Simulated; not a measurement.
`CBBO` + `[OH][SnH2][F]` → `C[O][SnH2][F]` + `BBO`  (substitution at a C–B bond)

Calculated with an electronic-structure code (gas phase, PBE0-D4/def2-TZVP geometries, no zero-point term in ΔE). CCSD(T)/CBS adds triple-zeta CCSD(T) − MP2 to the extrapolated MP2 energy (def2 sets, frozen cores). Functionals use def2-TZVPP. Elements past krypton have def2 core potentials. For Sn outer-core shells are correlated without core-valence functions, which leaves a few kJ/mol of doubt a bond. One conformer a species, not always the lowest.

| level | ΔE (kcal/mol) |
| --- | --- |
| r2SCAN0-D4 | 25.3 |
| HF/def2-QZVPP | 20.4 |

(1) What does CCSD(T)/CBS give? (An estimate is asked.)

(2) What do rigid-rotor, harmonic-oscillator terms from PBE0-D4/def2-TZVP frequencies (298.15 K, 1 bar) make of the CCSD(T)/CBS value? (An estimate is asked.)

Largest T1 diagnostic among the species: 0.014.

Answers

(1) Computed: +24.3 kcal/mol. The listed levels differ from it by 1.0, -3.9 kcal/mol.

(2) The program gave: ΔZPE = -0.3 kcal/mol, ΔH = +24.0 kcal/mol, ΔS = -5 J/(mol·K), ΔG = +24.3 kcal/mol.

Leaving LDA and LC-ωPBE aside and taking each functional with its dispersion term where it has one, the values, not all of them listed here, spread over 2.6 kcal/mol, from BHLYP-D4 to r2SCAN0-D4. LDA lies +1.2 kcal/mol from PBE without D4. In def2-TZVPP, CCSD(T) changes the Hartree–Fock value by +3.3 kcal/mol (the triples alone add +0.3 kcal/mol) and MP2 changes it by +4.6 kcal/mol. At CCSD(T), def2-SVP lies −3.9 kcal/mol from the extrapolated value and def2-TZVPP −0.6 kcal/mol.

CCSD(T)/CBS has its own doubt, a few kJ/mol and more with outer-core shells, so smaller differences from it don't rank the levels.

Wall-clock times of runs on species here (6 to 10 atoms): PBE0-D4/def2-TZVPP single point (4 runs), 1.2 to 2.2 s each; r2SCAN0-D4/def2-TZVPP single point (4 runs), 2.2 to 3.9 s each; MP2/def2-QZVPP single point (4 runs), 6.5 to 20 s each; PBE0-D4/def2-TZVP vibrational analysis (4 runs), 35 to 98 s each. They ran on 2 to 4 threads of AMD EPYC 7R13 or Arm Neoverse V2 (where recorded). Some hosts were shared, so the times are rough. The program was a development build.
